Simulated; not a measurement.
Reactions of CH$_{8}$FNO$_{2}$Si$_{2}$, SMILES `C[SiH](O)N[SiH](O)F`.

Program: an electronic-structure code. Geometries: PBE0-D4/def2-TZVP. ΔE: electronic, gas phase. CBS: MP2 limit from def2 TZ/QZ plus the TZ coupled-cluster correction, frozen cores. This one scheme is used for every species. DFT in def2-TZVPP. Open shells (•) are unrestricted, without spin–orbit coupling. One conformer a species, not always the lowest.

```tsv
reaction	r2SCAN-D4 (kJ/mol)	PBE0-D4 (kJ/mol)	CCSD(T)/CBS(def2) (kJ/mol)
`C[Si@H](O)N[Si@@H](O)F` + `BO` → `BO[SiH](O)F` + `C[SiH](N)O`	-15	-11	-17
`C[Si@H](O)N[Si@@H](O)F` + NH₃ → `C[SiH](N)O` + `N[SiH](O)F`	18	18	18
`C[Si@H](O)N[Si@@H](O)F` + `N[SiH3]` → `O[SiH](F)N[SiH3]` + `C[SiH](N)O`	8	8	6
`C[Si@H](O)N[Si@@H](O)F` + `C[NH][AlH][SH]` → `C[N](C)[AlH][SH]` + `O[SiH2]N[SiH](O)F`	89	86	86
`C[Si@H](O)N[Si@@H](O)F` + `O[SiH2]O` → `C[SiH](O)[SiH](O)O` + `N[SiH](O)F`	99	89	103
`C[Si@H](O)N[Si@@H](O)F` + `C=C[SiH](O)[SiH2]O` → `C=C[Si@@H](O)[Si@@H](O)F` + `C[SiH](O)N[SiH2]O`	12	12	13
`C[Si@H](O)N[Si@@H](O)F` → `C[SiH]([NH])O`• + `O[SiH]F`•	500	511	539
`C[Si@H](O)N[Si@@H](O)F` + `C=N` → `C=N[SiH](O)F` + `C[SiH](N)O`	37	37	38
`C[Si@H](O)N[Si@@H](O)F` + H₂ → `C[SiH2]O` + `N[SiH](O)F`	69	63	67
`C[Si@H](O)N[Si@@H](O)F` + CH₃SH → `CS[SiH](O)F` + `C[SiH](N)O`	22	20	26
```

Largest T1 diagnostic: 0.014, for `O[SiH]F`•.

Wall times of runs on species here: PBE0-D4/def2-TZVP relaxation (24 runs), 0.15 s to 6.6 min each. They ran on 2 to 4 threads of various AMD EPYC, Arm Neoverse and Intel Xeon processors (where recorded), plus one NVIDIA H100 GPU for 7 of the runs. Some shared hosts and GPUs; development build.
